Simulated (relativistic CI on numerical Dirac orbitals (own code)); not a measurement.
**What each ingredient does to the levels of Rg50+**

Base calculation: Dirac-Coulomb-Breit CI, orbitals from a KLI potential per configuration, QED by a radiative potential, unscaled Slater integrals.

CI space (outside the closed core [Kr]): 4d¹⁰4f¹⁴5s, 4d¹⁰4f¹⁴5p, 4d¹⁰4f¹⁴5d, 4d¹⁰4f¹³5s², 4d¹⁰4f¹⁴5f, 4d¹⁰4f¹⁴5g, 4d¹⁰4f¹³5s5p, 4d⁹4f¹⁴5s², 4d¹⁰4f¹⁴6s, 4d¹⁰4f¹³5s5d, 4d¹⁰4f¹⁴6p, 4d¹⁰4f¹³5s5f, 4d⁹4f¹⁴5s5p, 4d¹⁰4f¹⁴6d, 4d¹⁰4f¹³5s6s, 4d¹⁰4f¹⁴6f, 4d¹⁰4f¹³5s5g. Double excitations out of closed p, d and f shells are left out; levels of such configurations are missing from the list, as are those of other unlisted configurations, and high levels can miss mixing partners.

The lowest level and the first level of each name with at least 55 % of one term (blank where a level has no safe partner in the second run):

```
              Level  Base (eV)  Shift (eV)
   4d¹⁰4f¹⁴5s ²S1/2      0.000       0.000
  4d¹⁰4f¹⁴5p ²P°1/2    111.203      +0.304
  4d¹⁰4f¹⁴5p ²P°3/2    374.336      +0.304
 4d¹⁰4f¹³5s² ²F°7/2    386.441      +1.346
 4d¹⁰4f¹³5s² ²F°5/2    422.204      +1.346
 4d¹⁰4f¹³5s5p ⁴G5/2    521.299      +1.634
   4d¹⁰4f¹⁴5d ²D3/2    542.446      +0.590
   4d¹⁰4f¹⁴5d ²D5/2    587.454      +0.570
4d¹⁰4f¹³5s5p ⁴G11/2    750.407      +1.634
 4d¹⁰4f¹³5s5p ²D3/2    752.595      +1.634
 4d¹⁰4f¹³5s5p ⁴F9/2    754.460      +1.634
 4d¹⁰4f¹³5s5p ⁴D1/2    784.562      +1.634
 4d¹⁰4f¹³5s5p ⁴D3/2    786.882      +1.634
  4d¹⁰4f¹⁴5f ²F°5/2    790.581      +0.986
```

At this charge energies of transitions that change n are usually good to better than 1 %, and those within a shell (Δn = 0) to a few per cent.

Question: One thing was changed in a second run, which moved the levels as shown. Which?
A. QED terms removed
B. configuration mixing switched off
C. P86 correlation estimate
D. Breit term removed

Answer: C. P86 correlation estimate. A correlation estimate moves all levels of a configuration together before mixing; mixed levels move by a weighted share.

LS names give the leading component of a level, which can be under half, so a name can repeat, a term be missing and a line seem to break the LS rules.

Run times: two timed runs behind this took 1.1 s of wall time each, on one thread of Arm Neoverse V2. The hosts were shared with other jobs.
